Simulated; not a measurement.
Values are calculated unless marked as measured or tabulated.
The phosphorus ion P3+, 12 electrons, occupied as [He] 2s2 2p4 3s2 4f2 (not the ground configuration). Level of theory: Dirac Kohn-Sham, PBE, spin-unpolarised, spherical densities, point nucleus; open shells fill j = l - 1/2 first (a radial shooting solver on a logarithmic mesh with Libxc functionals).

Unscreened Slater integrals over Kohn-Sham orbitals (hartree). Large and small components are both included. Empty in this configuration: 3p1/2.

integral,value
"F0(4f5/2,4f5/2)",0.24510
"F2(4f5/2,4f5/2)",0.13230
"F4(4f5/2,4f5/2)",0.087072
"F0(4f5/2,3s1/2)",0.30738
"G3(4f5/2,3s1/2)",0.035410
"F0(4f5/2,2p3/2)",0.31201
"F2(4f5/2,2p3/2)",0.012331
"G2(4f5/2,2p3/2)",0.00083487
"G4(4f5/2,2p3/2)",0.00053580
"F0(4f5/2,2p1/2)",0.31201
"G2(4f5/2,2p1/2)",0.00082229
"F0(4f5/2,3p1/2)",0.30638
"G2(4f5/2,3p1/2)",0.050264
"F0(3s1/2,3s1/2)",0.63517
"F0(3s1/2,2p3/2)",0.83587
"G1(3s1/2,2p3/2)",0.074164
"F0(3s1/2,2p1/2)",0.83630
"G1(3s1/2,2p1/2)",0.074180
"F0(3s1/2,3p1/2)",0.62284
"G1(3s1/2,3p1/2)",0.41729
"F0(2p3/2,2p3/2)",2.0488
"F2(2p3/2,2p3/2)",0.95908
"F0(2p3/2,2p1/2)",2.0532
"G2(2p3/2,2p1/2)",0.95922
"F0(2p3/2,3p1/2)",0.82033
"G2(2p3/2,3p1/2)",0.073212
"F0(2p1/2,2p1/2)",2.0575
"F0(2p1/2,3p1/2)",0.82082
"G0(2p1/2,3p1/2)",0.070839
"F0(3p1/2,3p1/2)",0.61168

The calculation behind this took 0.09 s of wall time on one thread (processor not recorded).
